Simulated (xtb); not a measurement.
The xtb input:
```
$ xtb mol.xyz --gfn 2 --uhf 2 --etemp 3000 --json

# file mol.xyz
6

Cl     1.84580219     0.10502188     0.36542902
C      0.62756750    -0.33863555    -0.77902184
C     -0.61363959     0.33010290    -0.79364259
Cl    -1.85199473    -0.10122815     0.33379943
H      0.79134647    -1.31157673    -1.21145625
H     -0.76964071     1.29827915    -1.23944078
```

Q: What does this run give for the total energy (a free energy at this electronic temperature), dipole moment, partial charges in atom order?

A: 
The total energy (a free energy at this electronic temperature) is -14.2532 Eh. The dipole moment is 0.69 D and the partial charges in atom order comes out as Cl1 -0.08, C2 0.00, C3 0.00, Cl4 -0.08, H5 0.08, H6 0.08.
